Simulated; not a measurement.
Reactions of `N[SiH](F)[SiH2]O`.

Gas-phase electronic energies from the program, PBE0-D4/def2-TZVP geometries. CCSD(T)/CBS is the MP2 limit (def2-TZVPP, def2-QZVPP) plus CCSD(T) − MP2 in def2-TZVPP, frozen cores. This one scheme is used for every species. For Ge, Se outer-core shells are correlated without core-valence functions, which leaves a few kJ/mol of doubt a bond. Scalar relativity is left out up to krypton. Each species was taken in one conformer, which may not be the lowest.

Order these by ΔE at CCSD(T)/CBS, lowest first. (An estimate is asked.)
A. `N[SiH](F)[SiH2]O` + `N[SiH](O)S` → `N[Si@H](F)S[Si@@H](N)O` + silanol
B. `N[SiH](F)[SiH2]O` + `CBCCF` → `CBC[SiH2]O` + `N[SiH](F)CF`
C. `N[SiH](F)[SiH2]O` + H₂O → `O[SiH2]O` + `N[SiH2]F`
D. 2 `N[SiH](F)[SiH2]O` → `N[Si@H](F)[Si@@H](N)F` + `O[SiH2][SiH2]O`
E. `N[SiH](F)[SiH2]O` + `N[SiH](Cl)N[SiH3]` → `N[Si@H](F)N[Si@@H](N)Cl` + `O[SiH2][SiH3]`
F. `N[SiH](F)[SiH2]O` + `[F][GeH3]` → `O[SiH2][SiH2]F` + `[NH2][GeH2][F]`
G. `N[SiH](F)[SiH2]O` + `C[SeH]` → `C[Se][SiH2]O` + `N[SiH2]F`
H. `N[SiH](F)[SiH2]O` + `C=N[SiH2]N` → `N[SiH](N)F` + `C=N[SiH2][SiH2]O`

C (-1.35 eV), A (-1.04 eV), G (-0.90 eV), B (-0.54 eV), E (-0.38 eV), H (-0.28 eV), D (-0.04 eV), F (+0.46 eV).

Largest T1 diagnostic: 0.013, for `C=N[SiH2][SiH2]O`.

Wall times of runs on species here: PBE0-D4/def2-TZVP vibrational analysis (16 runs), 0.8 s to 3 min each. They ran on 2 to 4 threads of various AMD EPYC, Arm Neoverse and Intel Xeon processors (where recorded). Some shared hosts; development build.
